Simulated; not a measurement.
Results of a calculation; reference values are marked as such.
Species: the francium ion Fr3+. Configuration: [Hg] 6p4. Code: a radial shooting solver on a logarithmic mesh with Libxc functionals. Model: scalar-relativistic Kohn-Sham, LDA (Slater exchange, Perdew-Wang correlation), spin-polarised, spherical densities, finite nucleus; open shells are filled with parallel spins first (spin-orbit coupling, left out, can overturn this in heavy ions); Fermi nuclear charge, rms radius 5.6951 fm.

Local quantities along the radius. ELF = 1/(1 + alpha^2) is the electron localisation function; alpha = (tau - tau_W)/tau_unif compares the Pauli kinetic energy density with that of the uniform gas (summed over spins). tau is taken from the large components.

```
   r/bohr * ELF (the largest magnitude, 1, reaches the edge; | marks zero)
0.0009051 |                                                      *
 0.001217 |                                                      *
 0.001636 |                                                      *
   0.0022 |                                                      *
 0.002957 |                                                      *
 0.003976 |                                                      *
 0.005345 |                                                      *
 0.007187 |                                                     *
 0.009662 |                                                 *
  0.01299 |                                      *
  0.01747 |                     *
  0.02348 |                  *
  0.03157 |                               *
  0.04245 |                                        *
  0.05707 |                                  *
  0.07673 |                   *
   0.1032 |                           *
   0.1387 |                                      *
   0.1865 |                       *
   0.2507 |                    *
   0.3398 |                                      *
   0.4568 |                             *
   0.6142 |                 *
   0.8257 |                                   *
     1.11 |                            *
    1.493 |                    *
    2.007 |                                   *
    2.698 |                                  *
    3.627 |          *
    4.877 *
    6.557 *
```

On this mesh the ELF has minima near r = 0.020, 0.077, 0.22, 0.61, 1.5 bohr, which separate the shells, and maxima near 0.042 (0.74), 0.14 (0.71), 0.34 (0.71), 0.83 (0.65), 2.3 (0.70).

Run time: the run behind this took 0.29 s (wall time) on one thread of AMD EPYC 7R43. The host was shared with other jobs.
